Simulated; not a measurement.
Input (MP2/def2-TZVP):

Input:
```yaml
crystal:
  periodic: [false, false, false]
  atoms:
    - {symbol: C, position_ang: [-0.38439883, -0.12903652, -0.05555439]}
    - {symbol: O, position_ang: [-0.39962503, -0.10221980, 1.12034530]}
    - {symbol: O, position_ang: [0.64197255, 0.18977062, -0.85659836]}
    - {symbol: H, position_ang: [0.36761280, 0.07381259, -1.77664916]}
basis:
  gaussian:
    orbitals: def2-TZVP
magnetization: {spin_polarized: true, initial_magnetization: 1}
correlation: {method: mp2, electrons: outside_noble_gas}
relax: {f_tol: 0.003, max_steps: 100}
```

End of the output:

```
mean field: 0.21 GiB planned
mean field evaluation 64: about -5121.5113 eV, gradient 1.5e0 eV
mean field -5121.53663648 eV, -188.2129998883 hartree, gradient 4.8e-6 eV, S^2 0.765048; 1 other end points of the search recorded, 0 dependent functions left out
3 core orbitals not correlated
reference -5121.53663648 eV, -188.2129998883 hartree; 9, 8 occupied and 87, 88 virtual orbitals, 713 factors
densities: 0.24 GiB planned
second order -16.21788257 eV of doubles, -0.00000000 eV of singles
the calculation of the forces begins
Total energy: -5137.75451905 eV, -188.8089960799 hartree
Atom 0 at    -0.379253    -0.127463    -0.060506 Å, force     0.000481     0.000149    -0.000375 eV/Å
Atom 1 at    -0.404783    -0.103912     1.121059 Å, force    -0.000134    -0.000038     0.000261 eV/Å
Atom 2 at     0.651958     0.193070    -0.857106 Å, force    -0.000132    -0.000022     0.000803 eV/Å
Atom 3 at     0.357639     0.070632    -1.771904 Å, force    -0.000214    -0.000090    -0.000690 eV/Å
Dipole moment:     0.015371    -0.011424    -0.609688 e Å
Checks for a lower state left out: cluster_reference
```
